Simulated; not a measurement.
Born–Oppenheimer molecular dynamics of H4HfO3S (9 atoms, charge 0, multiplicity 1). It starts at the highest image of a converged band, a first-order saddle point between two minima.

Theory: RKS BLYP/def2-SVP.

```
ensemble                      : NVE (velocity Verlet)
time step                     : 0.5 fs
steps asked                   : 200
starting velocities drawn for : 100 K
seed                          : 5411
```

Frames 0.5 fs apart, positions in Å, forces in eV/Å.

Velocities at 40.0 fs (Å/ps):

```
Hf 0.87 -0.21 -0.16
O -6.26 4.93 -3.99
S -1.01 -1.45 3.75
H -0.85 8.37 -11.80
O -1.76 0.74 0.33
O 1.35 -1.68 -0.55
H -11.19 3.44 -3.77
H -9.86 1.30 -9.37
H 6.16 6.22 0.64
```

```xyz
9
Properties=species:S:1:pos:R:3:forces:R:3 time_fs=40.0 energy_less_start_eV=-0.051 T=157
Hf 0.016 -0.113 0.332 -0.59 0.23 -0.38
O -0.991 0.321 -1.765 0.91 0.08 -0.22
S 1.731 -1.081 -0.839 0.21 -0.04 -0.02
H -0.124 -0.039 -2.165 -0.45 -0.18 0.35
O 0.351 1.615 1.192 0.02 -0.09 -0.01
O -0.880 -1.355 1.579 0.09 -0.06 -0.14
H -1.035 1.212 -2.183 -0.27 -0.04 0.30
H 0.924 2.255 1.635 0.14 0.15 0.03
H -0.726 -2.310 1.694 -0.04 -0.07 0.09
9
Properties=species:S:1:pos:R:3:forces:R:3 time_fs=40.5 energy_less_start_eV=-0.046 T=151
Hf 0.017 -0.113 0.332 -0.63 0.25 -0.38
O -0.994 0.324 -1.767 1.00 0.01 -0.23
S 1.731 -1.082 -0.837 0.23 -0.04 -0.03
H -0.125 -0.035 -2.170 -0.54 -0.15 0.40
O 0.350 1.616 1.193 -0.11 -0.24 -0.11
O -0.879 -1.356 1.579 0.07 0.11 -0.17
H -1.041 1.214 -2.184 -0.27 -0.01 0.29
H 0.919 2.256 1.630 0.27 0.30 0.12
H -0.723 -2.307 1.694 -0.02 -0.23 0.11
9
Properties=species:S:1:pos:R:3:forces:R:3 time_fs=41.0 energy_less_start_eV=-0.041 T=146
Hf 0.017 -0.113 0.332 -0.66 0.26 -0.37
O -0.997 0.326 -1.769 1.05 -0.06 -0.22
S 1.730 -1.083 -0.835 0.25 -0.05 -0.05
H -0.128 -0.031 -2.175 -0.58 -0.13 0.42
O 0.349 1.616 1.193 -0.21 -0.35 -0.19
O -0.879 -1.357 1.579 0.05 0.24 -0.18
H -1.048 1.216 -2.185 -0.27 0.03 0.27
H 0.915 2.258 1.626 0.36 0.41 0.20
H -0.720 -2.304 1.695 0.00 -0.37 0.13
9
Properties=species:S:1:pos:R:3:forces:R:3 time_fs=41.5 energy_less_start_eV=-0.039 T=143
Hf 0.018 -0.113 0.332 -0.69 0.28 -0.37
O -0.999 0.329 -1.771 1.06 -0.12 -0.17
S 1.730 -1.084 -0.833 0.26 -0.06 -0.06
H -0.131 -0.028 -2.178 -0.58 -0.11 0.41
O 0.348 1.616 1.193 -0.26 -0.41 -0.23
O -0.878 -1.358 1.579 0.04 0.34 -0.20
H -1.055 1.217 -2.185 -0.26 0.08 0.24
H 0.912 2.260 1.622 0.42 0.47 0.24
H -0.717 -2.303 1.696 0.02 -0.46 0.14
9
Properties=species:S:1:pos:R:3:forces:R:3 time_fs=42.0 energy_less_start_eV=-0.039 T=143
Hf 0.018 -0.113 0.331 -0.72 0.28 -0.36
O -1.002 0.331 -1.773 1.02 -0.16 -0.10
S 1.730 -1.084 -0.832 0.28 -0.06 -0.07
H -0.136 -0.025 -2.181 -0.54 -0.11 0.38
O 0.347 1.617 1.193 -0.25 -0.41 -0.23
O -0.877 -1.359 1.578 0.03 0.37 -0.20
H -1.063 1.219 -2.185 -0.25 0.12 0.22
H 0.910 2.264 1.618 0.41 0.47 0.24
H -0.714 -2.302 1.697 0.02 -0.49 0.14
9
Properties=species:S:1:pos:R:3:forces:R:3 time_fs=42.5 energy_less_start_eV=-0.042 T=147
Hf 0.018 -0.113 0.331 -0.74 0.29 -0.35
O -1.004 0.333 -1.775 0.93 -0.19 -0.01
S 1.729 -1.085 -0.830 0.29 -0.07 -0.09
H -0.143 -0.022 -2.182 -0.46 -0.12 0.32
O 0.346 1.617 1.193 -0.20 -0.35 -0.19
O -0.877 -1.359 1.578 0.04 0.34 -0.20
H -1.071 1.222 -2.184 -0.23 0.15 0.19
H 0.908 2.269 1.616 0.36 0.40 0.19
H -0.711 -2.303 1.699 0.02 -0.46 0.14
9
Properties=species:S:1:pos:R:3:forces:R:3 time_fs=43.0 energy_less_start_eV=-0.047 T=152
Hf 0.019 -0.113 0.331 -0.77 0.30 -0.34
O -1.007 0.336 -1.777 0.80 -0.19 0.10
S 1.729 -1.086 -0.828 0.31 -0.07 -0.10
H -0.150 -0.020 -2.183 -0.34 -0.15 0.23
O 0.345 1.617 1.193 -0.10 -0.23 -0.11
O -0.876 -1.360 1.577 0.05 0.25 -0.18
H -1.080 1.224 -2.183 -0.21 0.17 0.16
H 0.908 2.275 1.613 0.26 0.29 0.12
H -0.708 -2.305 1.701 0.00 -0.36 0.12
9
Properties=species:S:1:pos:R:3:forces:R:3 time_fs=43.5 energy_less_start_eV=-0.051 T=156
Hf 0.019 -0.113 0.331 -0.79 0.30 -0.33
O -1.009 0.338 -1.779 0.63 -0.16 0.23
S 1.728 -1.087 -0.826 0.32 -0.08 -0.11
H -0.158 -0.018 -2.183 -0.19 -0.18 0.12
O 0.344 1.617 1.193 0.03 -0.07 -0.02
O -0.875 -1.360 1.577 0.07 0.11 -0.16
H -1.090 1.227 -2.181 -0.18 0.17 0.14
H 0.908 2.281 1.611 0.13 0.13 0.02
H -0.705 -2.307 1.703 -0.02 -0.23 0.10
9
Properties=species:S:1:pos:R:3:forces:R:3 time_fs=44.0 energy_less_start_eV=-0.052 T=157
Hf 0.019 -0.113 0.331 -0.81 0.30 -0.33
O -1.011 0.341 -1.781 0.44 -0.11 0.36
S 1.728 -1.087 -0.824 0.33 -0.09 -0.12
H -0.167 -0.016 -2.183 -0.01 -0.21 0.00
O 0.343 1.617 1.193 0.16 0.10 0.09
O -0.874 -1.361 1.576 0.10 -0.05 -0.13
H -1.100 1.230 -2.179 -0.15 0.15 0.12
H 0.909 2.288 1.609 0.00 -0.03 -0.08
H -0.702 -2.311 1.706 -0.05 -0.06 0.08
9
Properties=species:S:1:pos:R:3:forces:R:3 time_fs=44.5 energy_less_start_eV=-0.050 T=156
Hf 0.020 -0.113 0.331 -0.83 0.30 -0.32
O -1.013 0.343 -1.783 0.23 -0.05 0.50
S 1.728 -1.088 -0.822 0.34 -0.09 -0.13
H -0.176 -0.015 -2.183 0.16 -0.24 -0.12
O 0.342 1.617 1.193 0.29 0.26 0.18
O -0.874 -1.361 1.576 0.12 -0.21 -0.10
H -1.110 1.234 -2.176 -0.11 0.11 0.11
H 0.909 2.294 1.607 -0.13 -0.19 -0.17
H -0.699 -2.314 1.708 -0.08 0.10 0.05
9
Properties=species:S:1:pos:R:3:forces:R:3 time_fs=45.0 energy_less_start_eV=-0.046 T=151
Hf 0.020 -0.114 0.331 -0.85 0.31 -0.31
O -1.015 0.345 -1.785 0.03 0.02 0.62
S 1.727 -1.089 -0.821 0.35 -0.10 -0.14
H -0.184 -0.014 -2.184 0.33 -0.27 -0.24
O 0.341 1.617 1.193 0.39 0.40 0.25
O -0.873 -1.362 1.575 0.15 -0.35 -0.07
H -1.120 1.238 -2.174 -0.07 0.06 0.11
H 0.909 2.301 1.605 -0.23 -0.32 -0.25
H -0.696 -2.317 1.711 -0.10 0.25 0.02
9
Properties=species:S:1:pos:R:3:forces:R:3 time_fs=45.5 energy_less_start_eV=-0.041 T=145
Hf 0.021 -0.114 0.331 -0.87 0.31 -0.30
O -1.017 0.347 -1.787 -0.13 0.09 0.73
S 1.727 -1.090 -0.819 0.36 -0.10 -0.15
H -0.192 -0.014 -2.185 0.46 -0.28 -0.34
O 0.340 1.617 1.193 0.46 0.49 0.30
O -0.872 -1.363 1.575 0.16 -0.47 -0.05
H -1.131 1.242 -2.171 -0.03 0.01 0.10
H 0.909 2.306 1.602 -0.30 -0.42 -0.30
H -0.693 -2.319 1.714 -0.12 0.37 0.00
```

Of the whole run (100 fs, mean temperature of the second half 131 K): The conserved energy stayed within 0.033 meV per atom of its start (net change 0.002 meV per atom), so the integration is sound. The system heated up, since it started high on the potential surface and ran downhill. A run of 0.1 ps of so small a system gives no equilibrium averages. The orbitals stay closed-shell, which can raise the energy where a bond breaks towards radicals; this wasn't checked here.

Run time: 9.5 min on 2 threads of Arm Neoverse V1, on a shared host, peak memory 0.15 GiB.
